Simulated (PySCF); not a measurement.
The PySCF input:
```python
from pyscf import gto, scf, dft

mol = gto.M(
    atom='''
F     3.105387   -0.155701    0.756500
C     2.249396   -0.206550   -0.245340
F     2.850286   -0.395806   -1.403874
C     0.908956   -0.082459   -0.101175
C    -0.299175    0.037237    0.029529
C    -1.738242    0.161569    0.189555
F    -2.066030    0.478724    1.447784
F    -2.253936    1.111153   -0.606033
F    -2.382997   -0.978235   -0.109422
''',
    basis='def2-svp',
    charge=0,
    spin=1,
    verbose=4,
)

mf = dft.UKS(mol)
mf.xc = 'lda,vwn'
mf.kernel()
```

Task: What does this run give for the Mulliken (on the basis functions themselves) charges in atom order, number of basis functions, <S^2>, HOMO energy, nuclear repulsion energy?

Result: 
The Mulliken (on the basis functions themselves) charges in atom order is F1 -0.08, C2 0.18, F3 -0.08, C4 -0.04, C5 -0.04, C6 0.38, F7 -0.10, F8 -0.11, F9 -0.11 and the number of basis functions is 126. The <S^2> comes out as 0.754, the HOMO energy is -5.26 eV and the nuclear repulsion energy comes out as 427.9235 Eh.

These values belong to the state on which the SCF converged, which isn't shown to be the lowest.
